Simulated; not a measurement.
Results of a calculation; reference values are marked as such.
Q: Species: At LXXVII. Configuration: [He] 2s2 2p5. Code: a radial shooting solver on a logarithmic mesh with Libxc functionals. Model: Dirac Kohn-Sham, relativistic LDA (MacDonald-Vosko exchange, VWN5 correlation), spin-unpolarised, spherical densities, finite nucleus; open shells fill j = l - 1/2 first; Fermi nuclear charge, rms radius 5.5391 fm. Some entries of the table are withheld. Estimate them.

orbital  occ.  eigenvalue (hartree)  <r> (bohr)  r(max) (bohr)
1s1/2       2             -3782.672         (1)       0.009348
2s1/2       2             -902.7853     0.06265        0.05423
2p1/2       2             -885.1715     0.05105        0.03927
2p3/2       3             -786.4965     0.05984        0.04706
3s1/2       0                   (2)      0.1503         0.1443
3p1/2       0                   (3)      0.1396         0.1327
3p3/2       0                   (4)      0.1524         0.1460

A: 
(1) 1s1/2 <r> (bohr): 0.01535
(2) 3s1/2 eigenvalue (hartree): -376.8919
(3) 3p1/2 eigenvalue (hartree): -371.0308
(4) 3p3/2 eigenvalue (hartree): -343.0911

The run behind this needed 0.03 s on one thread (processor not recorded).
